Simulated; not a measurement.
Nudged elastic band run: Cl$_{3}$H$_{5}$SiSn

input.yaml

```yaml
crystal:
  periodic: [false, false, false]
  atoms:
    - { symbol: Sn, position_ang: [0.471883, -0.059843, -0.006409] }
    - { symbol: H, position_ang: [0.896612, 0.170045, 1.630721] }
    - { symbol: Cl, position_ang: [2.369536, -0.035924, -1.347531] }
    - { symbol: Cl, position_ang: [-0.910186, 1.625015, -0.830566] }
    - { symbol: Cl, position_ang: [-0.579336, -2.092794, -0.410915] }
    - { symbol: Si, position_ang: [-3.069637, 0.081855, 1.337126] }
    - { symbol: H, position_ang: [-3.224148, -0.389223, -0.077974] }
    - { symbol: H, position_ang: [-3.853566, -0.802889, 2.269106] }
    - { symbol: H, position_ang: [-3.521259, 1.507793, 1.487013] }
    - { symbol: H, position_ang: [-1.6165, -0.004037, 1.744029] }
basis:
  gaussian: { orbitals: def2-SVP }
hamiltonian:
  xc: lda
neb:
  order_check: false
  images: 7
  f_tol: 0.03
  max_iterations: 60
  final_atoms:
    - { symbol: Sn, position_ang: [-0.68140635, -0.20764782, -0.6340219] }
    - { symbol: H, position_ang: [-0.04079545, 0.46865138, 2.49403076] }
    - { symbol: Cl, position_ang: [1.41614741, -0.07423501, 0.39618805] }
    - { symbol: Cl, position_ang: [-0.6883706, 1.47367447, -2.25362888] }
    - { symbol: Cl, position_ang: [-0.67900803, -2.2373232, -1.78816628] }
    - { symbol: Si, position_ang: [-2.67780515, -0.03058657, 0.94532091] }
    - { symbol: H, position_ang: [-3.87626889, -0.30304457, 0.08140991] }
    - { symbol: H, position_ang: [-2.51677376, -1.07576407, 2.0088236] }
    - { symbol: H, position_ang: [-2.70781451, 1.3606322, 1.50461366] }
    - { symbol: H, position_ang: [-0.58450567, 0.62564117, 3.04003015] }
  initial_path:
    images:
      - { positions_ang: [[0.471883, -0.059843, -0.006409], [0.896612, 0.170045, 1.630721], [2.369536, -0.035924, -1.347531], [-0.910186, 1.625015, -0.830566], [-0.579336, -2.092794, -0.410915], [-3.069637, 0.081855, 1.337126], [-3.224148, -0.389223, -0.077974], [-3.853566, -0.802889, 2.269106], [-3.521259, 1.507793, 1.487013], [-1.6165, -0.004037, 1.744029]] }
      - { positions_ang: [[0.35079, -0.04662095, -0.01162647], [0.68029409, 0.1219171, 1.73859173], [2.33782556, -0.03209788, -1.22999427], [-0.96935026, 1.71257971, -0.82079139], [-0.72985361, -2.05901331, -0.51317118], [-2.96484943, 0.06374966, 1.2306686], [-3.28401135, -0.51386083, -0.03458366], [-3.55923682, -0.71199783, 2.27691694], [-3.43819004, 1.47183384, 1.32226519], [-1.46001914, -0.00649152, 1.83632451]] }
      - { positions_ang: [[0.22969701, -0.03339891, -0.01684394], [0.46397618, 0.0737892, 1.84646246], [2.30611513, -0.02827176, -1.11245754], [-1.02851451, 1.80014441, -0.81101678], [-0.88037122, -2.02523262, -0.61542737], [-2.86006186, 0.04564433, 1.12421121], [-3.34387471, -0.63849865, 0.00880669], [-3.26490764, -0.62110665, 2.28472789], [-3.35512109, 1.43587468, 1.15751737], [-1.30353828, -0.00894604, 1.92862002]] }
      - { positions_ang: [[0.10860401, -0.02017686, -0.02206142], [0.24765827, 0.0256613, 1.95433318], [2.27440469, -0.02444564, -0.99492082], [-1.08767877, 1.88770912, -0.80124217], [-1.03088884, -1.99145193, -0.71768355], [-2.7552743, 0.02753899, 1.01775381], [-3.40373806, -0.76313648, 0.05219703], [-2.97057846, -0.53021548, 2.29253883], [-3.27205213, 1.39991552, 0.99276956], [-1.14705742, -0.01140055, 2.02091554]] }
      - { positions_ang: [[-0.01248899, -0.00695482, -0.02727889], [0.03134037, -0.0224666, 2.06220391], [2.24269425, -0.02061952, -0.87738409], [-1.14684303, 1.97527383, -0.79146756], [-1.18140645, -1.95767124, -0.81993973], [-2.65048673, 0.00943366, 0.91129641], [-3.46360142, -0.8877743, 0.09558737], [-2.67624927, -0.4393243, 2.30034978], [-3.18898317, 1.36395636, 0.82802175], [-0.99057656, -0.01385507, 2.11321105]] }
      - { positions_ang: [[-0.17971833, -0.05712807, -0.17896464], [0.01330641, 0.1003129, 2.17016062], [2.03605754, -0.03402339, -0.55899105], [-1.03222492, 1.84987399, -1.15700789], [-1.05580684, -2.02758423, -1.06199637], [-2.65731633, -0.0005714, 0.91980254], [-3.56676829, -0.74159187, 0.09204301], [-2.6363804, -0.59843424, 2.22746824], [-3.06869101, 1.36312532, 0.99716972], [-0.88905884, 0.14601899, 2.34491582]] }
      - { positions_ang: [[-0.34694767, -0.10730132, -0.33065039], [-0.00472754, 0.22309239, 2.27811734], [1.82942083, -0.04742726, -0.24059802], [-0.91760681, 1.72447415, -1.52254822], [-0.93020724, -2.09749722, -1.30405301], [-2.66414594, -0.01057646, 0.92830866], [-3.66993515, -0.59540944, 0.08849864], [-2.59651152, -0.75754418, 2.15458669], [-2.94839884, 1.36229428, 1.1663177], [-0.78754111, 0.30589305, 2.5766206]] }
      - { positions_ang: [[-0.51417701, -0.15747457, -0.48233615], [-0.02276149, 0.34587189, 2.38607405], [1.62278412, -0.06083113, 0.07779502], [-0.80298871, 1.59907431, -1.88808855], [-0.80460763, -2.16741021, -1.54610964], [-2.67097554, -0.02058152, 0.93681479], [-3.77310202, -0.449227, 0.08495428], [-2.55664264, -0.91665413, 2.08170515], [-2.82810667, 1.36146324, 1.33546568], [-0.68602339, 0.46576711, 2.80832538]] }
      - { positions_ang: [[-0.68140635, -0.20764782, -0.6340219], [-0.04079545, 0.46865138, 2.49403076], [1.41614741, -0.07423501, 0.39618805], [-0.6883706, 1.47367447, -2.25362888], [-0.67900803, -2.2373232, -1.78816628], [-2.67780515, -0.03058657, 0.94532091], [-3.87626889, -0.30304457, 0.08140991], [-2.51677376, -1.07576407, 2.0088236], [-2.70781451, 1.3606322, 1.50461366], [-0.58450567, 0.62564117, 3.04003015]] }
```

Command:

```bash
$ dft run input.yaml --threads 4 --pin off --max-ram 5120MiB --backend cpu --events-out ev --progress --plain --runs-dir out
```

Output, in part (warnings, iteration lines, the closing report on the highest movable image, with atoms numbered from 0):

```
NEB end point (image 0): max|allowed force component| = 1.043e-2 eV/Å (the criterion of neb.relax_end_points is 1.000e-2)
NEB end point (image 8): max|allowed force component| = 2.479e-2 eV/Å (the criterion of neb.relax_end_points is 1.000e-2)
NEB iter   1: max|band force component| = 3.539e0 eV/Å  barrier→ = 3.6842 eV  barrier← = 3.9204 eV  Δτ_max = 0.2000 Å  (304 SCF iters)
NEB iter   2: max|band force component| = 1.912e0 eV/Å  barrier→ = 2.7182 eV  barrier← = 2.9544 eV  Δτ_max = 0.2000 Å  (218 SCF iters)
NEB iter   3: max|band force component| = 1.126e0 eV/Å  barrier→ = 2.6741 eV  barrier← = 2.9104 eV  Δτ_max = 0.2000 Å  (209 SCF iters)
NEB iter   4: max|band force component| = 2.728e0 eV/Å  barrier→ = 1.9967 eV  barrier← = 2.2329 eV  Δτ_max = 0.1000 Å  (204 SCF iters)
NEB iter   5: max|band force component| = 7.866e-1 eV/Å  barrier→ = 1.8554 eV  barrier← = 2.0917 eV  Δτ_max = 0.1993 Å  (191 SCF iters)
NEB iter   6: max|band force component| = 2.088e0 eV/Å  barrier→ = 1.6282 eV  barrier← = 1.8645 eV  CI = image 3  Δτ_max = 0.2000 Å  (191 SCF iters)
NEB iter   7: max|band force component| = 1.759e0 eV/Å  barrier→ = 1.7289 eV  barrier← = 1.9651 eV  CI = image 4  Δτ_max = 0.2000 Å  (195 SCF iters)
NEB iter   8: max|band force component| = 2.177e0 eV/Å  barrier→ = 1.6239 eV  barrier← = 1.8601 eV  CI = image 3  Δτ_max = 0.2000 Å  (195 SCF iters)
NEB iter   9: max|band force component| = 1.587e0 eV/Å  barrier→ = 1.8149 eV  barrier← = 2.0512 eV  CI = image 4  Δτ_max = 0.1998 Å  (196 SCF iters)
NEB iter  10: max|band force component| = 1.674e0 eV/Å  barrier→ = 1.6964 eV  barrier← = 1.9327 eV  CI = image 4  Δτ_max = 0.2000 Å  (195 SCF iters)
NEB iter  11: max|band force component| = 2.078e0 eV/Å  barrier→ = 1.8511 eV  barrier← = 2.0873 eV  CI = image 4  Δτ_max = 0.2000 Å  (183 SCF iters)
NEB iter  12: max|band force component| = 2.085e0 eV/Å  barrier→ = 2.6799 eV  barrier← = 2.9161 eV  CI = image 4  Δτ_max = 0.2000 Å  (194 SCF iters)
NEB iter  13: max|band force component| = 1.022e0 eV/Å  barrier→ = 2.5999 eV  barrier← = 2.8362 eV  CI = image 4  Δτ_max = 0.2000 Å  (196 SCF iters)
NEB iter  14: max|band force component| = 5.812e-1 eV/Å  barrier→ = 2.5582 eV  barrier← = 2.7945 eV  CI = image 4  Δτ_max = 0.1991 Å  (191 SCF iters)
NEB iter  15: max|band force component| = 5.174e-1 eV/Å  barrier→ = 2.5368 eV  barrier← = 2.7730 eV  CI = image 4  Δτ_max = 0.0755 Å  (189 SCF iters)
NEB iter  16: max|band force component| = 2.101e-1 eV/Å  barrier→ = 2.5133 eV  barrier← = 2.7495 eV  CI = image 4  Δτ_max = 0.0886 Å  (191 SCF iters)
NEB iter  17: max|band force component| = 1.043e-1 eV/Å  barrier→ = 2.5050 eV  barrier← = 2.7412 eV  CI = image 4  Δτ_max = 0.0811 Å  (190 SCF iters)
NEB iter  18: max|band force component| = 1.021e-1 eV/Å  barrier→ = 2.4999 eV  barrier← = 2.7362 eV  CI = image 4  Δτ_max = 0.0402 Å  (188 SCF iters)
NEB iter  19: max|band force component| = 9.168e-2 eV/Å  barrier→ = 2.4960 eV  barrier← = 2.7322 eV  CI = image 4  Δτ_max = 0.0403 Å  (190 SCF iters)
NEB iter  20: max|band force component| = 7.186e-2 eV/Å  barrier→ = 2.4926 eV  barrier← = 2.7288 eV  CI = image 4  Δτ_max = 0.0403 Å  (189 SCF iters)
NEB iter  21: max|band force component| = 5.331e-2 eV/Å  barrier→ = 2.4893 eV  barrier← = 2.7255 eV  CI = image 4  Δτ_max = 0.0403 Å  (189 SCF iters)
NEB iter  22: max|band force component| = 4.595e-2 eV/Å  barrier→ = 2.4863 eV  barrier← = 2.7226 eV  CI = image 4  Δτ_max = 0.0403 Å  (190 SCF iters)
NEB iter  23: max|band force component| = 4.340e-2 eV/Å  barrier→ = 2.4837 eV  barrier← = 2.7200 eV  CI = image 4  Δτ_max = 0.0403 Å  (189 SCF iters)
NEB iter  24: max|band force component| = 3.384e-2 eV/Å  barrier→ = 2.4815 eV  barrier← = 2.7178 eV  CI = image 4  Δτ_max = 0.0403 Å  (189 SCF iters)
NEB iter  25: max|band force component| = 3.165e-2 eV/Å  barrier→ = 2.4797 eV  barrier← = 2.7159 eV  CI = image 4  Δτ_max = 0.0804 Å  (191 SCF iters)
NEB iter  26: max|band force component| = 5.772e-2 eV/Å  barrier→ = 2.4777 eV  barrier← = 2.7140 eV  CI = image 4  Δτ_max = 0.0402 Å  (191 SCF iters)
NEB iter  27: max|band force component| = 6.534e-2 eV/Å  barrier→ = 2.4774 eV  barrier← = 2.7137 eV  CI = image 4  Δτ_max = 0.0201 Å  (186 SCF iters)
NEB iter  28: max|band force component| = 5.034e-2 eV/Å  barrier→ = 2.4773 eV  barrier← = 2.7135 eV  CI = image 4  Δτ_max = 0.0143 Å  (194 SCF iters)
NEB iter  29: max|band force component| = 4.005e-2 eV/Å  barrier→ = 2.4771 eV  barrier← = 2.7134 eV  CI = image 4  Δτ_max = 0.0125 Å  (167 SCF iters)
NEB iter  30: max|band force component| = 1.261e-2 eV/Å  barrier→ = 2.4771 eV  barrier← = 2.7134 eV  CI = image 4  Δτ_max = 0.0000 Å  (345 SCF iters)
Total energy: -51180.51725900 eV, -1880.8493178677 hartree
Atom 0 at    -0.250010    -0.060592    -0.073290 Å, force    -0.000565     0.000849    -0.002478 eV/Å
Atom 1 at     0.271329     0.291522     1.774019 Å, force    -0.000690    -0.000202    -0.000360 eV/Å
Atom 2 at     1.988457    -0.068571    -0.779458 Å, force     0.001533     0.000183     0.000081 eV/Å
Atom 3 at    -0.925840     1.931664    -1.120719 Å, force     0.000697    -0.001672     0.000498 eV/Å
Atom 4 at    -0.703904    -2.347210    -0.369784 Å, force    -0.000212     0.000954     0.000080 eV/Å
Atom 5 at    -2.765654     0.017335     1.109065 Å, force     0.001097    -0.001139    -0.003889 eV/Å
Atom 6 at    -3.524865    -0.243377    -0.166406 Å, force     0.000142     0.000029     0.001207 eV/Å
Atom 7 at    -3.061805    -1.086429     2.092981 Å, force    -0.000109    -0.001520     0.001919 eV/Å
Atom 8 at    -3.185545     1.353755     1.667398 Å, force    -0.001002     0.002746     0.001504 eV/Å
Atom 9 at    -0.878763     0.211901     1.660795 Å, force    -0.000890    -0.000228     0.001439 eV/Å
Dipole moment:    -0.242304     0.043827     0.322130 e Å
```

It converged. Neighbouring images differ by up to 1.7 eV, so the band resolves the path poorly. A vibrational analysis at the climbing image gives one clearly imaginary mode, 1594i cm⁻¹: a first-order saddle point. The orbitals stay closed-shell, which can raise the energy where a bond breaks towards radicals; this wasn't checked here.

Final band (atoms are numbered from 1 in the order of the input):

```
image  path coordinate (Å)  energy (kcal/mol)  Sn1–H2 (Å)  Si6–H10 (Å)  Sn1–Si6 (Å)
    0                 0.00                0.0        1.71         1.51         3.79
    1                 0.62                0.0        1.71         1.51         3.76
    2                 1.23                2.8        1.71         1.50         3.45
    3                 1.85               20.3        1.74         1.58         3.07
    4                 2.46               57.1        1.95         1.98         2.78
    5                 3.31               18.2        2.44         2.54         2.59
    6                 4.16                3.4        2.73         2.79         2.54
    7                 5.01               -3.6        2.96         2.92         2.54
    8                 5.86               -5.4        3.26         3.03         2.55
```

Time of the run: 3.5 min on 4 threads of Arm Neoverse V1, on a shared host, peak memory 0.19 GiB.
